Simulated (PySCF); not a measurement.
One of the candidates below gave these computed data.

All candidates are C6H9FOSi.

- Dipole: 0.80 D [PBE0/pcSseg-1]
- 1H NMR: chemical shifts (computed TMS as zero) by class: 7.53 (1 H), 6.49 (1 H), 4.96 (1 H), 0.38 (6 H) ppm [GIAO PBE0/pcSseg-1]
- NMR, other nuclei: isotropic shieldings of nuclei other than C and H, by class: 47 (1 O), 344 (1 F), 384 (1 Si) ppm [GIAO PBE0/pcSseg-1]
- 13C NMR: chemical shifts (computed TMS as zero) by class: 174.0 (1 C), 150.7 (1 C), 143.8 (1 C), 108.6 (1 C), -3.8 (2 C) ppm [GIAO PBE0/pcSseg-1]
- Rotational structure: rotational constants A, B, C: 2.088, 1.076, 0.773 GHz [GFN2-xTB]

Gas-phase values; electronic properties from PySCF, density fitting. Levels stand in brackets. Geometry: GFN2-xTB, one conformer, isolated molecule. Each NMR value is the plain mean over a class of atoms that symmetry, rotation or inversion makes alike.

Question: Which candidate is it?
A. `C[SiH2]c1ccc(CF)o1`
B. `CC#CC[SiH2]O/C=C\F`
C. `C[SiH](C)c1occc1F`
D. `C=C[C@@H]1C(=C)[C@@H]1O[SiH2]F`
E. `C=CC[SiH2]/C(F)=C/C=O`

Answer: C. It is `C[SiH](C)c1occc1F`. Numbering: `[CH3:1][SiH:2]([CH3:3])[c:4]1[o:5][cH:6][cH:7][c:8]1[F:9]`. Its formula, C6H9FOSi, gives 3 degrees of unsaturation: 1 ring and 2 π bonds in the structure found (Kekulé form). 6 carbons fall into 5 classes; from least to most shielded: aromatic C–F carbon [C8] (174.0 ppm), aromatic CH next to a ring oxygen [C6] (150.7 ppm), substituted aromatic carbon [C4] (143.8 ppm), aromatic CH carbon [C7] (108.6 ppm), Si-methyl carbon [C1/C3] (-3.8 ppm, 2 C, up to 3.2 ppm apart in this geometry). Hydrogen classes from least to most shielded: 1 H on an aromatic CH next to a ring oxygen, C6 (7.53 ppm), 1 H on an aromatic CH carbon, C7 (6.49 ppm), 1 H on an SiH silicon, Si2 (4.96 ppm), 6 H on 2 Si-methyl carbons, C1/C3 (0.38 ppm). The other shieldings belong to: 47 ppm, furan-type oxygen [O5]; 344 ppm, aryl fluorine [F9]; 384 ppm, SiH silicon [Si2]. The optimised geometry has point group C1 and is an asymmetric top.

The others, at the same levels:
- `C=CC[SiH2]/C(F)=C/C=O` fails: it has 6 carbon classes against 5; its computed 13C shifts are 192.7 (1 C), 189.7 (1 C), 139.5 (1 C), 134.3 (1 C), 124.6 (1 C), 21.9 (1 C) ppm, 1H shifts are 10.44 (1 H), 5.97 (1 H), 5.62 (1 H), 5.43 (1 H), 5.36 (1 H), 4.43 (2 H), 2.02 (2 H) ppm and rotational constant A is 1.832 GHz (against 2.088 GHz).
- `C=C[C@@H]1C(=C)[C@@H]1O[SiH2]F` fails: it has 6 carbon classes against 5; its computed 13C shifts are 145.6 (1 C), 142.9 (1 C), 125.5 (1 C), 116.7 (1 C), 57.1 (1 C), 34.6 (1 C) ppm, 1H shifts are 6.25 (1 H), 6.10 (1 H), 5.78 (1 H), 5.58 (1 H), 5.36 (1 H), 4.93 (1 H), 4.85 (1 H), 4.46 (1 H), 2.34 (1 H) ppm and rotational constant A is 1.907 GHz (against 2.088 GHz).
- `C[SiH2]c1ccc(CF)o1` fails: it has 6 carbon classes against 5; its computed 13C shifts are 162.0 (1 C), 159.2 (1 C), 129.7 (1 C), 120.7 (1 C), 79.2 (1 C), -4.5 (1 C) ppm, 1H shifts are 7.11 (1 H), 7.02 (1 H), 5.65 (2 H), 4.76 (2 H), 0.31 (3 H) ppm and rotational constant A is 3.739 GHz (against 2.088 GHz).
- `CC#CC[SiH2]O/C=C\F` fails: it has 6 carbon classes against 5; its computed 13C shifts are 143.9 (1 C), 134.2 (1 C), 80.8 (1 C), 78.2 (1 C), 6.1 (1 C), 4.9 (1 C) ppm, 1H shifts are 6.58 (1 H), 5.81 (1 H), 5.13 (2 H), 2.07 (2 H), 1.92 (3 H) ppm and rotational constant A is 4.226 GHz (against 2.088 GHz).

Each candidate is one conformer, not necessarily the lowest. Dipoles, sizes and rotational constants follow the conformer. The torsions of the flexible species, by atom-mapped SMILES:
- `[CH3:1][SiH:2]([CH3:3])[c:4]1[o:5][cH:6][cH:7][c:8]1[F:9]`: C1–Si2–C4–O5 60°
- `[CH2:1]=[CH:2][CH2:3][SiH2:4]/[C:5]([F:6])=[CH:7]/[CH:8]=[O:9]`: C1–C2–C3–Si4 -102°, C2–C3–Si4–C5 63°, C3–Si4–C5–F6 79°, C5–C7–C8–O9 180°
- `[CH2:1]=[CH:2][C@@H:3]1[C:4](=[CH2:5])[C@@H:6]1[O:7][SiH2:8][F:9]`: C1–C2–C3–C4 -156°, C4–C6–O7–Si8 -36°, C6–O7–Si8–F9 163°
- `[CH3:1][SiH2:2][c:3]1[cH:4][cH:5][c:6]([CH2:7][F:8])[o:9]1`: C1–Si2–C3–C4 -59°, C5–C6–C7–F8 -78°
- `[CH3:1][C:2]#[C:3][CH2:4][SiH2:5][O:6]/[CH:7]=[CH:8]\[F:9]`: C3–C4–Si5–O6 -177°, C4–Si5–O6–C7 180°, Si5–O6–C7–C8 0°

Timing: 5 timed runs behind this (PBE0/pcSseg-1 NMR shielding; inputs of 18 atoms) took 57 to 99 s of wall time each (median 81 s), on one thread of Arm Neoverse N1 or Intel Xeon at 2.5 GHz. The hosts were shared with other jobs, which can slow a run.
